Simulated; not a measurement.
The same path of CH5FGe (8 atoms, charge 0, multiplicity 1) was run twice with different band settings. Lost on the way: Ge1–F2, Ge1–H3. Made: F2–H3.

The calculation used RKS PBE-D4/def2-SVP.

Relaxed end points:

```xyz
8
Properties=species:S:1:pos:R:3
Ge 0.216 0.031 0.048
F -0.020 -0.080 1.795
H 1.745 0.197 -0.168
C -0.804 1.575 -0.575
H -1.882 1.430 -0.368
H -0.458 2.492 -0.059
H -0.663 1.705 -1.666
H -0.305 -1.309 -0.540
```

```xyz
8
Properties=species:S:1:pos:R:3
Ge 0.041 -0.219 -0.697
F 1.331 0.265 1.251
H 1.971 -0.097 0.648
C -0.943 1.530 -0.714
H -1.885 1.392 -1.289
H -1.235 1.827 0.314
H -0.358 2.342 -1.185
H -1.092 -0.999 0.139
```

Common settings: movable images 7; climbing image yes; spring 5.0 eV/Å²; start path through a guess of the saddle point; force threshold 0.05 eV/Å; iteration limit 60; end points relaxed.

| run | optimiser | largest step |
| --- | --- | --- |
| 1 | quadratic models (default) | default |
| 2 | fire | 0.5 Å |

**Question.** What does each run give, and how far can it be trusted?

**Answer.** Run 1: converged after 19 iterations, highest image 2.353 eV above the first end. Neighbouring images differ by up to 1.8 eV, so the band resolves the path poorly. A vibrational analysis at the climbing image gives one clearly imaginary mode, 1027i cm⁻¹: a first-order saddle point.
Run 2: converged after 40 iterations, highest image 2.373 eV above the first end. The order of the stationary point at the top wasn't checked.
The orbitals stay closed-shell, which can raise the energy where a bond breaks towards radicals; this wasn't checked here.

Wall times: PBE-D4/def2-SVP relaxation (2 runs, 8 atoms), 11 to 14 s each; PBE-D4/def2-SVP vibrational analysis, 29 s; PBE-D4/def2-SVP path search (2 runs, 8 atoms), 2 to 4.2 min each. They ran on 2 threads of Arm Neoverse V2. Launch command: `dft run input.yaml --threads 2 --pin off --max-ram 3072MiB --backend cpu --events-out ev --progress --plain --runs-dir out`. Each time covers all that its run computed. The hosts were shared, so the times are rough. The program was a development build.
